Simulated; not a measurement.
Ni II, configuration [Ar] 3d9 (the NIST ground configuration).

All-electron calculation, scalar-relativistic Kohn-Sham, SOGGA, spin-unpolarised, spherical densities, finite nucleus; Fermi nuclear charge, rms radius 3.7757 fm. Program: a radial shooting solver on a logarithmic mesh with Libxc functionals.

Energy parts (eV):
part                      energy
total                 -41328.676
kinetic                41901.061
electron-nucleus      -99150.483
Hartree                17601.984
exchange-correlation   -1681.238

Orbitals (lengths in bohr, moments of r in powers of bohr; r(max) is where P^2 peaks):
orbital	occ.	eigenvalue (eV)	<1/r>	r(max)
1s	2	-8207.302	28.07	0.03542
2s	2	-983.1240	6.066	0.2047
2p	6	-846.5184	5.955	0.1648
3s	2	-113.9114	1.908	0.6409
3p	6	-74.5453	1.756	0.6490
3d	9	-12.8151	1.308	0.6386

The highest occupied level is 3d at -12.815 eV. For comparison, the ionisation energy in NIST's Atomic Spectra Database is 18.169 eV (measured). In exact Kohn-Sham theory the highest level is minus the ionisation energy, but local and semilocal functionals leave it too shallow, through self-interaction and a potential that decays too fast; potentials with the right tail come closer. Summed over all electrons, <r^2> = 20.39 bohr^2, which gives a Langevin (diamagnetic) susceptibility term of -16.1 x 10^-6 cm^3/mol.

Beside tabulated values, note that spin-unpolarised runs miss the spin-polarisation part of the exchange energy of open shells.

The calculation behind this took 0.11 s of wall time on one thread (processor not recorded).
